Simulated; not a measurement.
Reactions of C2H9FSi2, SMILES `CC[SiH2][SiH2]F`.

Program: an electronic-structure code. Geometries: PBE0-D4/def2-TZVP. ΔE: electronic, gas phase. CCSD(T)/CBS adds triple-zeta CCSD(T) − MP2 to the extrapolated MP2 energy (def2 sets, frozen cores). This one scheme is used for every species. Functionals use def2-TZVPP. def2 core potentials past Kr. For Br, I outer-core shells are correlated without core-valence functions, which leaves a few kJ/mol of doubt a bond. Scalar relativity is left out up to krypton. Each species was taken in one conformer, which may not be the lowest.

```
                                                           reaction  CCSD/CBS(def2) (kJ/mol)  HF/CBS(def2) (kJ/mol)  ωB97X-V (kJ/mol)  MP2/CBS(def2) (kJ/mol)  CCSD(T)/CBS(def2) (kJ/mol)
                `CC[SiH2][SiH2]F` + H–F → `F[SiH2][SiH2]F` + ethane                     -128                   -160              -130                    -123                        -124
  `CC[SiH2][SiH2]F` + `C[SiH2]BS` → `C[SiH2][SiH2][SiH2]F` + `CCBS`                      -29                    -28               -31                     -28                         -29
`CC[SiH2][SiH2]F` + `N[SiH](O)O` → `O[SiH](O)N[SiH2]F` + `CC[SiH3]`                      -90                   -102               -87                     -96                         -89
                   `CC[SiH2][SiH2]F` + HI → `CC[SiH2]I` + `F[SiH3]`                     -104                   -114               -95                    -119                        -103
                 `CC[SiH2][SiH2]F` + HBr → `CC[SiH2]Br` + `F[SiH3]`                     -112                   -127              -105                    -122                        -110
                  `CC[SiH2][SiH2]F` + H–F → `CC[SiH2]F` + `F[SiH3]`                     -147                   -180              -145                    -148                        -143
`CC[SiH2][SiH2]F` + `C1N[SiH2]1` → `CN1C[SiH2]1` + `C[SiH2][SiH2]F`                       17                     12                14                      16                          17
        `CC[SiH2][SiH2]F` + `OC(O)F` → `OC(F)O[SiH2]F` + `CC[SiH3]`                     -122                   -142              -117                    -126                        -119
      `CC[SiH2][SiH2]F` + `[SiH3]S` → `CCS[SiH3]` + `F[SiH2][SiH3]`                       39                     36                37                      37                          38
```

Largest T1 diagnostic: 0.014, for `C[SiH2]BS`.

Wall times of runs on species here (2 to 14 atoms): PBE0-D4/def2-TZVPP single point (24 runs), 0.15 to 14 s each on 2 to 4 threads, plus one NVIDIA H100 GPU for 2 of the runs; wB97X-V/def2-TZVPP single point (24 runs), 0.4 to 16 s each on 2 to 4 threads, plus one NVIDIA H100 GPU for 2 of the runs; PBE0-D4/def2-TZVP relaxation (24 runs), 0.76 to 74 s each on 2 to 4 threads, plus one NVIDIA H100 GPU for 3 of the runs; PBE0-D4/def2-TZVP vibrational analysis (18 runs), 1.2 s to 6.6 min each on 2 to 4 threads, plus one NVIDIA H100 GPU for one of the runs. They ran on various AMD EPYC, Arm Neoverse and Intel Xeon processors (where recorded). Some hosts and some GPUs were shared, and the program was a development build.
